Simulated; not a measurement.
Species: Ag4+. Configuration: [Kr] 4d7.

All-electron calculation, Dirac Kohn-Sham, PBEsol, spin-unpolarised, spherical densities, point nucleus; open shells fill j = l - 1/2 first. Program: a radial shooting solver on a logarithmic mesh with Libxc functionals.

Energy parts (hartree):
| part | energy |
|---|---|
| total | -5310.41353 |
| kinetic | 5557.63746 |
| electron-nucleus | -12792.11353 |
| Hartree | 2069.04722 |
| exchange-correlation | -144.98468 |

Orbitals (lengths in bohr, moments of r in powers of bohr):
| orbital | occ. | eigenvalue (hartree) | <1/r> | <r^2> | small-component weight |
|---|---|---|---|---|---|
| 1s1/2 | 2 | -931.9387 | 49.42 | 0.001309 | 2.96e-02 |
| 2s1/2 | 2 | -139.0167 | 11.38 | 0.02142 | 6.20e-03 |
| 2p1/2 | 2 | -129.3563 | 11.37 | 0.01600 | 6.22e-03 |
| 2p3/2 | 4 | -122.9189 | 10.68 | 0.01733 | 5.97e-03 |
| 3s1/2 | 2 | -27.21077 | 3.982 | 0.1554 | 1.75e-03 |
| 3p1/2 | 2 | -23.36910 | 3.888 | 0.1508 | 1.69e-03 |
| 3p3/2 | 4 | -22.23218 | 3.721 | 0.1599 | 1.62e-03 |
| 3d3/2 | 4 | -15.42781 | 3.558 | 0.1408 | 1.51e-03 |
| 3d5/2 | 6 | -15.19865 | 3.515 | 0.1436 | 1.49e-03 |
| 4s1/2 | 2 | -5.54722 | 1.541 | 0.9176 | 4.54e-04 |
| 4p1/2 | 2 | -4.31913 | 1.427 | 1.047 | 4.01e-04 |
| 4p3/2 | 4 | -4.12268 | 1.376 | 1.109 | 3.82e-04 |
| 4d3/2 | 4 | -2.21355 | 1.110 | 1.664 | 2.62e-04 |
| 4d5/2 | 3 | -2.18689 | 1.097 | 1.696 | 2.58e-04 |
| 5s1/2 | 0 | -1.57423 | 0.6020 | 5.294 | 9.82e-05 |
| 5p1/2 | 0 | -1.26683 | 0.5322 | 6.700 | 8.00e-05 |
| 5p3/2 | 0 | -1.23603 | 0.5189 | 7.005 | 7.73e-05 |

The highest occupied level is 4d5/2 at -59.508 eV. For comparison, the ionisation energy in NIST's Atomic Spectra Database is 65 eV (theoretical). In exact Kohn-Sham theory the highest level is minus the ionisation energy, but local and semilocal functionals leave it too shallow, through self-interaction and a potential that decays too fast; potentials with the right tail come closer.

Beside tabulated values, note that spin-unpolarised runs miss the spin-polarisation part of the exchange energy of open shells.

Cost: the calculation behind this took 0.15 s (wall time) on one thread (processor not recorded).
